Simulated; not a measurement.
Values are calculated unless marked as measured or tabulated.
Ionisation ladder of astatine, from At22+ to At43+. Each ion is in the ground configuration listed by NIST, and IE = E(next ion) - E(this ion). Level of theory: scalar-relativistic Kohn-Sham, r2SCAN, spin-polarised, spherical densities, finite nucleus; open shells are filled with parallel spins first (spin-orbit coupling, left out, can overturn this in heavy ions); meta-GGA in the generalised Kohn-Sham scheme; Fermi nuclear charge, rms radius 5.5391 fm (a radial shooting solver on a logarithmic mesh with Libxc functionals).

[
 {"species": "At22+", "configuration": "[Kr] 4d10 4f14 5s2 5p1", "E (hartree)": "-22674.0746", "IE, Delta-SCF (eV)": "590.33", "-e(HOMO) (eV)": "577.63", "HOMO": "5p up", "IE, NIST (eV)": "630", "kind": "theory", "error (eV)": "-39.7"},
 {"species": "At23+", "configuration": "[Kr] 4d10 4f14 5s2", "E (hartree)": "-22652.3803", "IE, Delta-SCF (eV)": "702.56", "-e(HOMO) (eV)": "689.04", "HOMO": "5s", "IE, NIST (eV)": "720", "kind": "theory", "error (eV)": "-17.4"},
 {"species": "At24+", "configuration": "[Kr] 4d10 4f14 5s1", "E (hartree)": "-22626.5617", "IE, Delta-SCF (eV)": "735.43", "-e(HOMO) (eV)": "721.77", "HOMO": "5s up", "IE, NIST (eV)": "750", "kind": "theory", "error (eV)": "-14.6"},
 {"species": "At25+", "configuration": "[Kr] 4d10 4f14", "E (hartree)": "-22599.5350", "IE, Delta-SCF (eV)": "844.54", "-e(HOMO) (eV)": "818.97", "HOMO": "4f", "IE, NIST (eV)": "790", "kind": "theory", "error (eV)": "+54.5"},
 {"species": "At26+", "configuration": "[Kr] 4d10 4f13", "E (hartree)": "-22568.4989", "IE, Delta-SCF (eV)": "896.75", "-e(HOMO) (eV)": "870.68", "HOMO": "4f down", "IE, NIST (eV)": "860", "kind": "theory", "error (eV)": "+36.7"},
 {"species": "At27+", "configuration": "[Kr] 4d10 4f12", "E (hartree)": "-22535.5441", "IE, Delta-SCF (eV)": "949.99", "-e(HOMO) (eV)": "923.43", "HOMO": "4f down", "IE, NIST (eV)": "920", "kind": "theory", "error (eV)": "+30.0"},
 {"species": "At28+", "configuration": "[Kr] 4d10 4f11", "E (hartree)": "-22500.6327", "IE, Delta-SCF (eV)": "1004.2", "-e(HOMO) (eV)": "977.19", "HOMO": "4f down", "IE, NIST (eV)": "990", "kind": "theory", "error (eV)": "+14.2"},
 {"species": "At29+", "configuration": "[Kr] 4d10 4f10", "E (hartree)": "-22463.7283", "IE, Delta-SCF (eV)": "1059.4", "-e(HOMO) (eV)": "1031.9", "HOMO": "4f down", "IE, NIST (eV)": "1050", "kind": "theory", "error (eV)": "+9.4"},
 {"species": "At30+", "configuration": "[Kr] 4d10 4f9", "E (hartree)": "-22424.7955", "IE, Delta-SCF (eV)": "1115.5", "-e(HOMO) (eV)": "1087.6", "HOMO": "4f down", "IE, NIST (eV)": "1120", "kind": "theory", "error (eV)": "-4.5"},
 {"species": "At31+", "configuration": "[Kr] 4d10 4f8", "E (hartree)": "-22383.8004", "IE, Delta-SCF (eV)": "1172.5", "-e(HOMO) (eV)": "1144.2", "HOMO": "4f down", "IE, NIST (eV)": "1180", "kind": "theory", "error (eV)": "-7.5"},
 {"species": "At32+", "configuration": "[Kr] 4d10 4f7", "E (hartree)": "-22340.7109", "IE, Delta-SCF (eV)": "1250.1", "-e(HOMO) (eV)": "1220.7", "HOMO": "4f up", "IE, NIST (eV)": "1250", "kind": "theory", "error (eV)": "+0.1"},
 {"species": "At33+", "configuration": "[Kr] 4d10 4f6", "E (hartree)": "-22294.7699", "IE, Delta-SCF (eV)": "1310.3", "-e(HOMO) (eV)": "1280.4", "HOMO": "4f up", "IE, NIST (eV)": "1320", "kind": "theory", "error (eV)": "-9.7"},
 {"species": "At34+", "configuration": "[Kr] 4d10 4f5", "E (hartree)": "-22246.6164", "IE, Delta-SCF (eV)": "1371.5", "-e(HOMO) (eV)": "1341.1", "HOMO": "4f up", "IE, NIST (eV)": "1380", "kind": "theory", "error (eV)": "-8.5"},
 {"species": "At35+", "configuration": "[Kr] 4d10 4f4", "E (hartree)": "-22196.2159", "IE, Delta-SCF (eV)": "1433.5", "-e(HOMO) (eV)": "1402.7", "HOMO": "4f up", "IE, NIST (eV)": "1450", "kind": "theory", "error (eV)": "-16.5"},
 {"species": "At36+", "configuration": "[Kr] 4d10 4f3", "E (hartree)": "-22143.5348", "IE, Delta-SCF (eV)": "1496.5", "-e(HOMO) (eV)": "1465.3", "HOMO": "4f up", "IE, NIST (eV)": "1510", "kind": "theory", "error (eV)": "-13.5"},
 {"species": "At37+", "configuration": "[Kr] 4d10 4f2", "E (hartree)": "-22088.5406", "IE, Delta-SCF (eV)": "1560.3", "-e(HOMO) (eV)": "1528.7", "HOMO": "4f up", "IE, NIST (eV)": "1590", "kind": "theory", "error (eV)": "-29.7"},
 {"species": "At38+", "configuration": "[Kr] 4d10 4f1", "E (hartree)": "-22031.2021", "IE, Delta-SCF (eV)": "1624.9", "-e(HOMO) (eV)": "1592.9", "HOMO": "4f up", "IE, NIST (eV)": "1650", "kind": "theory", "error (eV)": "-25.1"},
 {"species": "At39+", "configuration": "[Kr] 4d10", "E (hartree)": "-21971.4894", "IE, Delta-SCF (eV)": "1966.2", "-e(HOMO) (eV)": "1937.1", "HOMO": "4d", "IE, NIST (eV)": "1948", "kind": "theory", "error (eV)": "+18.2"},
 {"species": "At40+", "configuration": "[Kr] 4d9", "E (hartree)": "-21899.2330", "IE, Delta-SCF (eV)": "2027.3", "-e(HOMO) (eV)": "1998.1", "HOMO": "4d down", "IE, NIST (eV)": "2007", "kind": "theory", "error (eV)": "+20.3"},
 {"species": "At41+", "configuration": "[Kr] 4d8", "E (hartree)": "-21824.7295", "IE, Delta-SCF (eV)": "2088.7", "-e(HOMO) (eV)": "2059.4", "HOMO": "4d down", "IE, NIST (eV)": "2071", "kind": "theory", "error (eV)": "+17.7"},
 {"species": "At42+", "configuration": "[Kr] 4d7", "E (hartree)": "-21747.9698", "IE, Delta-SCF (eV)": "2150.3", "-e(HOMO) (eV)": "2120.9", "HOMO": "4d down", "IE, NIST (eV)": "2139", "kind": "theory", "error (eV)": "+11.3"},
 {"species": "At43+", "configuration": "[Kr] 4d6", "E (hartree)": "-21668.9467", "IE, Delta-SCF (eV)": "2212.1", "-e(HOMO) (eV)": "2182.6", "HOMO": "4d down", "IE, NIST (eV)": "2203", "kind": "theory", "error (eV)": "+9.1"}
]

Reference values: NIST Atomic Spectra Database (exp. = measured, semi-emp. = semi-empirical, theory = theoretical value adopted there). The ionisation energy per charge of the ion left behind rises most, in proportion, at At39+ ([Kr] 4d10), from 41.663 to 49.155 eV. Open shells are spherical and high-spin; term and fine-structure splittings are not resolved. Spin-orbit splitting is averaged out at the scalar-relativistic level.

Timing: 23 timed runs behind this needed 0.14 to 0.22 s of wall time each (median 0.16 s), on one thread (processor not recorded).
